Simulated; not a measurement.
Valence configurations of Rg (all share [Rn]). Method: Dirac Kohn-Sham, PBE, spin-unpolarised, spherical densities, point nucleus; open shells fill j = l - 1/2 first; computed with a radial shooting solver on a logarithmic mesh with Libxc functionals. Energies are relative to 5f14 6d10 7s1; eigenvalues in eV.

| valence | E (eV) | e(5f5/2) | e(5f7/2) | e(6d3/2) | e(6d5/2) | e(7p1/2) |
|---|---|---|---|---|---|---|
| 5f14 6d10 7s1 | 0.000 | -65.369 | -59.554 | -8.135 | -5.417 | - |
| 5f14 6d9 7s1 7p1 | 3.548 | -68.119 | -62.302 | -10.230 | -7.363 | -3.311 |
| 5f14 6d9.5 7s1 7p0.5 | 1.649 | -66.742 | -60.926 | -9.193 | -6.400 | -2.853 |
| 5f14 6d8 7s1 7p2 | 8.110 | -70.897 | -65.077 | -12.266 | -9.249 | -4.177 |
| 5f13 6d10 7s2 | 54.472 | -73.169 | -67.206 | -10.129 | -7.054 | - |
| 5f14 6d10 7p1 | 6.303 | -66.686 | -60.871 | -9.333 | -6.562 | -3.068 |
| 5f14 6d9 7s2 | -2.975 | -66.785 | -60.968 | -9.036 | -6.221 | - |
| 5f13.5 6d9.5 7s1 7p1 | 31.690 | -71.321 | -65.430 | -10.798 | -7.802 | -3.324 |
| 5f12 6d10 7s1 7p2 | 130.57 | -83.998 | -77.884 | -14.755 | -11.225 | -4.286 |
| 5f12 6d9 7s1 7p3 | 141.54 | -88.601 | -82.484 | -18.468 | -14.755 | -6.198 |

A standard periodic table (an extrapolation for this element) lists [Rn] 5f14 6d10 7s1 as the ground configuration; this level of theory puts 5f14 6d9 7s2 lower, by 2.975 eV. The energies are those of spherical spin-averaged densities, not of single terms.

Run times: 10 timed runs behind this took 0.18 to 0.21 s of wall time each (median 0.19 s), on one thread (processor not recorded).
